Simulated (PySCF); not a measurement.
## Computed structure and properties of Yb(HCOO)2

System: Yb(HCOO)2 (singlet in the valence; each metal's 4f electrons, 14 of them, lie in its core potential, out of spins and levels); start: template (D2d). Method: PySCF 2.14.0, RKS PBE, Yb lcecp-0-SVP with ECP60, O def2-SVP, C def2-SVP, H def2-SVP; non-relativistic Hamiltonian with scalar-relativistic core potentials where named; density fitting; no spin-orbit coupling.

Input of the relaxation:

```python
mol = gto.M(atom='''
Yb     0.00000    -0.00000     0.00000
O      0.77780     0.77780     2.30890
O     -0.77780    -0.77780     2.30890
C      0.00000    -0.00000     2.92890
H      0.00000    -0.00000     4.02890
O      0.77780    -0.77780    -2.30890
O     -0.77780     0.77780    -2.30890
C     -0.00000     0.00000    -2.92890
H     -0.00000     0.00000    -4.02890''',
    basis={'Yb': 'lcecp-0-SVP', 'O': 'def2-SVP', 'C': 'def2-SVP', 'H': 'def2-SVP'},
    ecp={'Yb': 'lcecp-0-SVP'},
    charge=0, spin=0)
mf = dft.RKS(mol, xc='PBE')
mf.grids.atom_grid = (50, 194)  # f atoms: unpruned, at least (60, 302)
mf = mf.density_fit()  # fitting sets: Yb AutoAux, O def2-universal-JKFIT, C def2-universal-JKFIT, H def2-universal-JKFIT
mf.conv_tol = 1e-08; mf.max_cycle = 55
mf.kernel(dm0)  # dm0: converged density of the start geometry
# quasi-Newton relaxation in Cartesian coordinates to a largest gradient under 0.00045 Eh/bohr, steps kept in the point group
```

Run from Python with OMP_NUM_THREADS=2; the lines above give its settings. Where DIIS fails, smearing, a level shift and second-order steps follow.
It took 66 s on 2 threads of Arm Neoverse N1, on a shared host, from the converged density of the start.

Course of the relaxation:

```csv
step,energy above end (eV),largest force component within the symmetry (eV/Å)
0,0.3604,1.291
1,0.1920,0.906
2,0.0850,0.339
3,0.0111,0.501
4,0.0009,0.199
5,0.0000,0.015
6,0.0000,0.001
```

Relaxed geometry (D2d):

```xyz
9

Yb    0.0000    0.0000    0.0000
O     0.7966    0.7966    2.1253
O    -0.7966   -0.7966    2.1253
C     0.0000    0.0000    2.7214
H     0.0000    0.0000    3.8460
O     0.7966   -0.7966   -2.1253
O    -0.7966    0.7966   -2.1253
C     0.0000    0.0000   -2.7214
H     0.0000    0.0000   -3.8460
```

| contact | Å |
| --- | --- |
| Yb1–O2 (HCOO) | 2.405 |
| Yb1–O6 (HCOO) | 2.405 |

On the finer grid (75, 302):

The HOMO is not given (4f levels lie in the core) and the LUMO is not given (4f levels lie in the core). The dipole about the centre of mass is 0.00 D. The set of Mulliken populations of Yb1 outside the core potential is s 2.33, p 6.20, d 0.59, f 0.01 and the D3(BJ) dispersion energy (not in the energies) is -0.157 eV.

```
atom  Mulliken (e)  Löwdin (e)  spin (e)
 Yb1          0.86        0.71      0.00
  O2         -0.37       -0.23      0.00
  O3         -0.37       -0.23      0.00
  C4          0.29        0.10      0.00
  H5          0.03        0.01      0.00
  O6         -0.37       -0.23      0.00
  O7         -0.37       -0.23      0.00
  C8          0.29        0.10      0.00
  H9          0.03        0.01      0.00
```

The 4f levels lie in the core potential and are missing.

On the grid (50, 194), as all that follows. Harmonic modes: a minimum within the noise of the softest modes; lowest 14 cm⁻¹ (negative: unstable), highest 2905 cm⁻¹, zero-point energy 1.204 eV.

Taking off one HCOO (charge -1, singlet; the rest: singlet) in vacuum, both parts rigid, costs 8.42 eV; the small basis without counterpoise inflates it. Most of it is the attraction of opposite charges; other ways to part are cheaper, and one spin state was tried for the rest.

Rigid scan of HCOO along the line from its metal, all other atoms held (where the atom bridges, its other bond changes as well):

(distance to the donors' midpoint (Å), energy (eV)): (1.83, 0.624), (1.93, 0.244), (2.03, 0.054), (2.13, 0.000), (2.23, 0.042), (2.33, 0.152), (2.53, 0.491), (2.83, 1.118), (3.23, 1.949), (3.73, 2.821)

One start shape was tried, so this needn't be the lowest isomer.

An lcecp potential fixes the number of 4f electrons, so in runs with it no electron can move into or out of that shell.
